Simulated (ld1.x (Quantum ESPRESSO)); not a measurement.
**How hard is this Ac (Z = 89) TM potential?**

- Element: Ac (Z = 89)
- Generator: ld1.x (Quantum ESPRESSO) 7.5
- Type: norm-conserving Troullier–Martins (Kleinman–Bylander form)
- Functional: LDA (PZ)
- Relativity: scalar-relativistic
- Frozen core: [Rn]
- Valence charge: 3
- Reference configuration: 6d1 7s2 7p0
- Partial waves: 7s (bound): rc 3.20 bohr; 7p (bound, empty): rc 3.20 bohr; 5f channel at -0.15 Ry: rc 3.80 bohr; 6d (bound): rc 4.20 bohr
- Local potential: the d channel
- Core correction: none

The pseudo-atom Hamiltonian at the reference potential is diagonalised in spherical Bessel functions j_l(qr) that vanish at 20 bohr, with q² up to the cutoff. All-electron valence levels (Ry): 7s -0.3006, 7p -0.0920, 6d -0.1748.

Q: How do the lowest levels (Ry) of each channel move with the cutoff, and are there ghosts?

A:

```json
{"cutoff (Ry)": "8", "s #1": "-0.5242", "s #2": "-0.2997", "p #1": "-4.0451", "p #2": "-0.0742", "f #1": "0.0901", "d #1": "-0.1743", "Σ f·Δε (mRy)": "2.3"}
{"cutoff (Ry)": "10", "s #1": "-0.5250", "s #2": "-0.2998", "p #1": "-4.8984", "p #2": "-0.0747", "f #1": "0.0897", "d #1": "-0.1747", "Σ f·Δε (mRy)": "1.8"}
{"cutoff (Ry)": "12", "s #1": "-0.5266", "s #2": "-0.3001", "p #1": "-5.7265", "p #2": "-0.0758", "f #1": "0.0886", "d #1": "-0.1747", "Σ f·Δε (mRy)": "1.1"}
{"cutoff (Ry)": "15", "s #1": "-0.5287", "s #2": "-0.3004", "p #1": "-6.9321", "p #2": "-0.0782", "f #1": "0.0667", "d #1": "-0.1748", "Σ f·Δε (mRy)": "0.4"}
{"cutoff (Ry)": "18", "s #1": "-0.5293", "s #2": "-0.3005", "p #1": "-7.8719", "p #2": "-0.0804", "f #1": "0.0260", "d #1": "-0.1748", "Σ f·Δε (mRy)": "0.3"}
{"cutoff (Ry)": "21", "s #1": "-0.5293", "s #2": "-0.3005", "p #1": "-8.9246", "p #2": "-0.0834", "f #1": "0.0056", "d #1": "-0.1748", "Σ f·Δε (mRy)": "0.2"}
{"cutoff (Ry)": "400", "s #1": "-0.5296", "s #2": "-0.3006", "p #1": "-10.8973", "p #2": "-0.0920", "f #1": "-0.0039", "d #1": "-0.1748", "Σ f·Δε (mRy)": "0.0"}
```

Result: ghost states, extra bound levels that the all-electron valence spectrum of the same l lacks: p at -148.3 eV, s at -7.2 eV (a true bound ghost makes a file unfit for plane-wave use); 10 mRy is reached at 8 Ry and 1 mRy at 15 Ry.

The cutoffs count occupied waves only; the empty 7p level needs 21 Ry at the loose tolerance. Its largest configuration-test error is +402 meV.

Time and hardware: the run behind this took 2.2 s of wall time on one thread (processor not recorded).
